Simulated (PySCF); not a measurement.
**Eu(II) with different ligands**

Computed with PySCF 2.14.0, PBE0, def2-SVP on the ligands, density fitting, scalar-relativistic core potentials, no spin-orbit coupling, vacuum. The metal has lcecp-0-SVP with ECP53. Each complex is relaxed within the symmetry of a template of the same shape. Distances are means of the shortest metal–ligand contacts, charges and spins Mulliken's; removal energies are rigid, with the ligand's formal charge and no counterpoise, so too large; for an anion taken off a cation in vacuum most of it is the attraction of opposite charges, and multiply charged cations can part far more cheaply with an electron moved from ligand to metal. lcecp potentials hold a fixed number of 4f electrons in the core, out of states, spins and gaps.

| complex | point group | M–first ligand (Å) | charge on M (e) | dipole (D) | removal of one first-named ligand (eV) | strongest infrared band, degenerate modes summed (cm⁻¹) | unstable modes (below −25 cm⁻¹) |
| --- | --- | --- | --- | --- | --- | --- | --- |
| EuF2 | C2v | 2.119 | 1.05 | 6.33 | 9.81 | 501 | 0 |
| EuCl2 | C2v | 2.616 | 0.85 | 5.71 | 8.03 | 305 | 0 |
| EuH2 | C2v | 2.171 | 0.42 | 6.63 | 8.14 | 1185 | 0 |
| Eu(NH2)2 | C2v | 2.301 | 0.72 | 5.02 | 9.12 | 467 | 0 |
| EuBr2 | C2v | 2.787 | 0.87 | 4.44 | 7.27 | 220 | 0 |
| Eu(BH4)2 | D3 | 2.440 | 0.79 | 0.04 | 7.11 | 2265 | 0 |

What does the calculation give for Eu(CN)2?

point group: C2v, M–first ligand (Å): 2.526, charge on M (e): 1.04, dipole (D): 7.26, removal of one first-named ligand (eV): 7.17, strongest infrared band, degenerate modes summed (cm⁻¹): 313, unstable modes (below −25 cm⁻¹): 0.
```xyz
5

Eu    0.0000    0.0000   -0.1795
C     2.3258    0.0000    0.8052
N     3.4645    0.0000    1.0644
C    -2.3258    0.0000    0.8052
N    -3.4645    0.0000    1.0644
```

Moved off a saddle point of the template and relaxed again: Eu(NH2)2. One start shape was tried for each, so a minimum needn't be the lowest isomer.

Timing: 28 timed runs behind this (inputs of 3 to 11 atoms) took 0.2 s to 3 min of wall time each (median 8.6 s), on 2 threads of various Arm Neoverse and Intel Xeon processors. The hosts were shared, so the times are rough.
